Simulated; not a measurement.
Question: The copernicium ion Cn7+ is in [Rn] 5f14 6d5. Method: scalar-relativistic Kohn-Sham, PBE, spin-polarised, spherical densities, finite nucleus; Fermi nuclear charge, rms radius of each element as measured or else 0.836 A^(1/3) + 0.57 fm; computed with a radial shooting solver on a logarithmic mesh with Libxc functionals. Open shells are filled with parallel spins first. One electron is removed from 6d, 5f, 6p, 6s in turn, with full relaxation. Which removal costs least, and what does each cost?

Answer: 6d 104.12 eV; 6p 160.93 eV; 5f 180.56 eV; 6s 239.84 eV. The 6d electron leaves first.

Cost: 5 timed runs behind this needed 0.34 to 0.35 s of wall time each (median 0.35 s), on one thread (processor not recorded).
